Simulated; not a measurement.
The numbers below are computed, except where a source is named.
Species: Rf III. Configuration: [Rn] 5f14 7s1 6d1 (not the ground configuration).

Code: a radial shooting solver on a logarithmic mesh with Libxc functionals. Model: scalar-relativistic Kohn-Sham, BLYP, spin-polarised, spherical densities, point nucleus; open shells are filled with parallel spins first (spin-orbit coupling, left out, can overturn this in heavy ions).

Energy parts (eV):
total: -1048333.31
kinetic: 1322857.53
electron-nucleus: -2735190.01
Hartree: 380175.20
exchange-correlation: -16176.02

Orbitals (lengths in bohr, moments of r in powers of bohr; r(90%) holds 90 % of the orbital's charge):
orbital  occ.  eigenvalue (eV)      <r>  r(90%)
1s up       1        -158345.9  0.01118  0.0211
1s down     1        -158345.9  0.01118  0.0211
2s up       1        -31129.81  0.04696  0.0739
2s down     1        -31129.78  0.04696  0.0739
2p up       3        -24428.00  0.04576  0.0752
2p down     3        -24427.98  0.04576  0.0752
3s up       1        -8167.214   0.1218   0.180
3s down     1        -8167.206   0.1218   0.180
3p up       3        -6359.567   0.1295   0.194
3p down     3        -6359.559   0.1295   0.194
3d up       5        -5105.739   0.1187   0.183
3d down     5        -5105.724   0.1187   0.183
4s up       1        -2237.825   0.2609   0.373
4s down     1        -2237.802   0.2609   0.373
4p up       3        -1651.996   0.2876   0.414
4p down     3        -1651.973   0.2876   0.414
4d up       5        -1174.156   0.2970   0.437
4d down     5        -1174.130   0.2969   0.437
4f up       7        -703.5507   0.2851   0.436
4f down     7        -703.5273   0.2851   0.436
5s up       1        -543.0652   0.5240   0.738
5s down     1        -543.0209   0.5240   0.738
5p up       3        -353.0935   0.5997   0.851
5p down     3        -353.0540   0.5997   0.851
5d up       5        -186.1241   0.6882   0.997
5d down     5        -186.0771   0.6881   0.997
5f up       7         -34.2212   0.9410    1.48
5f down     7         -34.0587   0.9368    1.47
6s up       1         -94.5663    1.138    1.62
6s down     1         -94.3146    1.136    1.61
6p up       3         -50.2443    1.453    2.10
6p down     3         -49.7051    1.446    2.09
6d up       1         -17.5082    2.291    3.47
6d down     0         -16.5197    2.289    3.48
7s up       1         -20.1056    2.842    4.05
7s down     0         -19.0405    2.869    4.10

The highest occupied level is 6d up at -17.508 eV. The configuration is held as typed, so some empty levels lie below it. The density falls to 0.001 e/bohr^3 at r = 4.09 bohr.

The calculation behind this took 0.53 s of wall time on one thread (processor not recorded).
